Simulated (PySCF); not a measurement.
## Correlation energy of Rn (radon, neutral)

[Xe] 4f14 5d10 6s2 6p5 7s1, high-spin 3P determinant (an excited configuration). Calculation: PySCF 2.14, in aug-cc-pwCVTZ-DK3 with one added diffuse shell each of s, d, f type (12s10p9d6f1g, 138 functions); the spin-free X2C one-electron Hamiltonian (Gaussian nucleus). Frozen: [Kr] 4d10 4f14; 26 electrons correlated.

MP2 pair energies summed by pair of shells (mhartree):

```csv
pair,energy,share (%)
5d-5d,-289.27,35.6
5d-6p,-129.91,16.0
5p-5d,-107.33,13.2
6p-6p,-66.38,8.2
5d-6s,-63.63,7.8
6s-6p,-35.67,4.4
5p-5p,-30.42,3.7
5s-5d,-19.58,2.4
5p-6p,-14.20,1.7
5s-5p,-13.68,1.7
6p-7s,-12.53,1.5
5p-6s,-11.40,1.4
6s-6s,-6.31,0.8
5d-7s,-4.27,0.5
5s-5s,-2.60,0.3
5s-6p,-1.59,0.2
6s-7s,-1.53,0.2
5s-6s,-1.26,0.2
5p-7s,-0.41,0.0
5s-7s,-0.04,0.0
```

Total MP2 correlation energy: -812.01 mhartree.

Same-spin part -289.80 and opposite-spin part -522.21 mhartree; SCS-MP2 scales them by 1/3 and 6/5 to -723.25 mhartree.
